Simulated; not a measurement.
Ho13+, 54 electrons, occupied as [Kr] 4d10 4f6 5s2.

All-electron calculation, non-relativistic Kohn-Sham, LDA (Slater exchange, Perdew-Wang correlation), spin-unpolarised, spherical densities, point nucleus; relativity is left out, which matters for an element this heavy. Program: a radial shooting solver on a logarithmic mesh with Libxc functionals.

Energy parts (hartree):
total: -12008.5258
kinetic: 12004.1494
electron-nucleus: -28007.3894
Hartree: 4236.3377
exchange-correlation: -241.6234

Orbitals (lengths in bohr, moments of r in powers of bohr; <r^-3> diverges for s and p1/2):
orbital	occ.	eigenvalue (hartree)	<r^-3>	<1/r>	<r^4>
1s	2	-1912.195	-	66.41	1.185e-06
2s	2	-315.9055	-	15.48	0.0001978
2p	6	-301.8573	10350	15.52	0.0001254
3s	2	-78.01667	-	5.877	0.007194
3p	6	-71.66759	2143	5.824	0.006521
3d	10	-59.79284	370.3	5.731	0.004609
4s	2	-22.77118	-	2.559	0.1624
4p	6	-20.21237	499.6	2.474	0.1794
4d	10	-15.59522	75.37	2.296	0.2238
4f	6	-9.72820	14.66	1.967	0.3686
5s	2	-9.41005	-	1.198	2.680

The highest occupied level is 5s at -256.06 eV. Summed over all electrons, <r^2> = 13.16 bohr^2, which gives a Langevin (diamagnetic) susceptibility term of -10.4 x 10^-6 cm^3/mol. The density falls to 0.001 e/bohr^3 at r = 2.16 bohr. Virial ratio -V/T = 2.00036. The electron density at the nucleus is 2.143e+05 e/bohr^3.

Timing: the run behind this took 0.1 s on one thread (processor not recorded).
